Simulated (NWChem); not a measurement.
```
              SMILES   formula  geometry optimised at
-  -----------------  --------  ---------------------
A        N[SiH]1COC1  C2H7NOSi          PBE0/def2-SVP
B  [SiH]1(F)OC(O1)=O   CHFO3Si    PBE-D3(BJ)/def2-SVP
C         O=CC/C=C/F    C4H5FO    PBE-D3(BJ)/def2-SVP
D     C[C](=O)[GeH3]   C2H6GeO          PBE0/def2-SVP
```

Problem. Rank by dipole moment, lowest first, as NWChem gives it at BP86/6-31G*. Flexible species stand in one conformer each, which need not be the lowest.

Solution. C (1.79 D), D (2.22 D), A (2.93 D), B (3.61 D)
